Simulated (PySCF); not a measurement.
CH$_{3}$AlF$_{2}$, charge +1, doublet, geometry from GFN2-xTB (such geometries of metal compounds can be far from the true shape) (a state made from the parent by changing its charge; the spin is typed, not shown lowest); PBE0/def2-SVP, IEF-PCM(tetrahydrofuran) run with PySCF.

The PySCF input:
```python
from pyscf import gto, scf, dft, solvent

mol = gto.M(
    atom='''
Al    0.16575443    0.13361756    0.00579186
C    -1.49973050   -1.15181146   -0.06964359
H    -1.16223913   -1.97261335   -0.71575968
H    -2.28669433   -0.51182370   -0.48913664
H    -1.63960019   -1.45249563    0.97684580
F    -0.14251217    1.62159257   -0.56535751
F     1.46830206   -0.60928446    0.62875950
''',
    basis='def2-svp',
    charge=1,
    spin=1,
    verbose=4,
)

mf = dft.UKS(mol)
mf.xc = 'pbe0'
mf = mf.PCM()
mf.with_solvent.method = 'IEF-PCM'
mf.with_solvent.eps = 7.4257
mf.with_solvent.lebedev_order = 11
mf.kernel()
```

### Question
Write the output that PySCF gives for this input, abridged.

### Answer

```
PySCF version 2.14.0

[INPUT] verbose = 4
[INPUT] num. atoms = 7
[INPUT] num. electrons = 39
[INPUT] charge = 1
[INPUT] spin (= nelec alpha-beta = 2S) = 1
[INPUT] symmetry False subgroup None
[INPUT] Mole.unit = angstrom
[INPUT] Symbol           X                Y                Z      unit          X                Y                Z       unit  Magmom
[INPUT]  1 Al     0.165754430000   0.133617560000   0.005791860000 AA    0.313230476633   0.252500593833   0.010945029152 Bohr   0.0
[INPUT]  2 C     -1.499730500000  -1.151811460000  -0.069643590000 AA   -2.834079905657  -2.176608206535  -0.131607311431 Bohr   0.0
[INPUT]  3 H     -1.162239130000  -1.972613350000  -0.715759680000 AA   -2.196313646953  -3.727698981161  -1.352589766206 Bohr   0.0
[INPUT]  4 H     -2.286694330000  -0.511823700000  -0.489136640000 AA   -4.321226014296  -0.967206617062  -0.924334287090 Bohr   0.0
[INPUT]  5 H     -1.639600190000  -1.452495630000   0.976845800000 AA   -3.098395312885  -2.744818937828   1.845971027932 Bohr   0.0
[INPUT]  6 F     -0.142512170000   1.621592570000  -0.565357510000 AA   -0.269308970717   3.064365842930  -1.068370856366 Bohr   0.0
[INPUT]  7 F      1.468302060000  -0.609284460000   0.628759500000 AA    2.774688761535  -1.151380761354   1.188183253218 Bohr   0.0

nuclear repulsion = 154.302371706952
number of shells = 35
number of NR pGTOs = 129
number of NR cGTOs = 75
basis = def2-svp
ecp = {}

******** <class 'pyscf.solvent._attach_solvent.PCMUKS'> ********
method = PCMUKS
initial guess = minao
damping factor = 0
level_shift factor = 0
DIIS = <class 'pyscf.scf.diis.CDIIS'>
diis_start_cycle = 1
diis_space = 8
diis_damp = 0
SCF conv_tol = 1e-09
SCF conv_tol_grad = None
SCF max_cycles = 50
direct_scf = True
direct_scf_tol = 1e-13
number electrons alpha = 20  beta = 19
XC library pyscf.dft.libxc version 7.1.2
    S. Lehtola, C. Steigemann, M. J. T. Oliveira, and M. A. L. Marques,  SoftwareX 7, 1–5 (2018)
XC functionals = pbe0
    C. Adamo and V. Barone,  J. Chem. Phys. 110, 6158 (1999)
    M. Ernzerhof and G. E. Scuseria,  J. Chem. Phys. 110, 5029 (1999)
radial grids:
    Treutler-Ahlrichs [JCP 102, 346 (1995); DOI:10.1063/1.469408] (M4) radial grids

becke partition: Becke, JCP 88, 2547 (1988); DOI:10.1063/1.454033
pruning grids: <function nwchem_prune>
grids dens level: 3
symmetrized grids: False
atomic radii adjust function: <function treutler_atomic_radii_adjust>
small_rho_cutoff = 0
******** <class 'pyscf.solvent.pcm.PCM'> (In testing) ********

WARN: PCM is an experimental feature. It is still in testing.
Features and APIs may be changed in the future.

lebedev_order = 11 (50 grids per sphere)
eps = 7.4257
frozen = False
Set gradient conv threshold to 3.16228e-05
tot grids = 91248
PCM E_diel = -0.000813175391178161
Solvent Energy = -0.000813175391178161
init E= -481.433962529734

PCM E_diel = -0.124367504926731
Solvent Energy = -0.124367504926731
cycle= 1 E= -481.136297399478  delta_E= 0.298  |g|= 0.583  |ddm|= 1.83
PCM E_diel = -0.0855433317000254
Solvent Energy = -0.0855433317000254
cycle= 2 E= -480.823252210925  delta_E= 0.313  |g|= 1.11  |ddm|= 1.23
PCM E_diel = -0.107973882773107
Solvent Energy = -0.107973882773107
cycle= 3 E= -481.266840039944  delta_E= -0.444  |g|= 0.0451  |ddm|= 0.794
PCM E_diel = -0.107680794066936
Solvent Energy = -0.107680794066936
cycle= 4 E= -481.267762128703  delta_E= -0.000922  |g|= 0.0218  |ddm|= 0.0543
PCM E_diel = -0.107628837000973
Solvent Energy = -0.107628837000973
cycle= 5 E= -481.26798128876  delta_E= -0.000219  |g|= 0.00779  |ddm|= 0.022
PCM E_diel = -0.107597883276717
Solvent Energy = -0.107597883276717
cycle= 6 E= -481.268006023915  delta_E= -2.47e-05  |g|= 0.00316  |ddm|= 0.00742
PCM E_diel = -0.107602469591703
Solvent Energy = -0.107602469591703
cycle= 7 E= -481.268011323763  delta_E= -5.3e-06  |g|= 0.00105  |ddm|= 0.00345
PCM E_diel = -0.107618132242024
Solvent Energy = -0.107618132242024
cycle= 8 E= -481.268012205871  delta_E= -8.82e-07  |g|= 0.000211  |ddm|= 0.00152
PCM E_diel = -0.10761625065887
Solvent Energy = -0.10761625065887
cycle= 9 E= -481.268012263495  delta_E= -5.76e-08  |g|= 4.22e-05  |ddm|= 0.000485
PCM E_diel = -0.107616523016105
Solvent Energy = -0.107616523016105
cycle= 10 E= -481.268012265337  delta_E= -1.84e-09  |g|= 9.24e-06  |ddm|= 7.43e-05
PCM E_diel = -0.107616611414382
Solvent Energy = -0.107616611414382
cycle= 11 E= -481.268012265427  delta_E= -8.98e-11  |g|= 2.7e-06  |ddm|= 1.56e-05
PCM E_diel = -0.107616530817634
Solvent Energy = -0.107616530817634
Extra cycle  E= -481.268012265429  delta_E= -1.48e-12  |g|= 2.59e-06  |ddm|= 4.63e-06
converged SCF energy = -481.268012265429  <S^2> = 0.75288885  2S+1 = 2.0028868
```
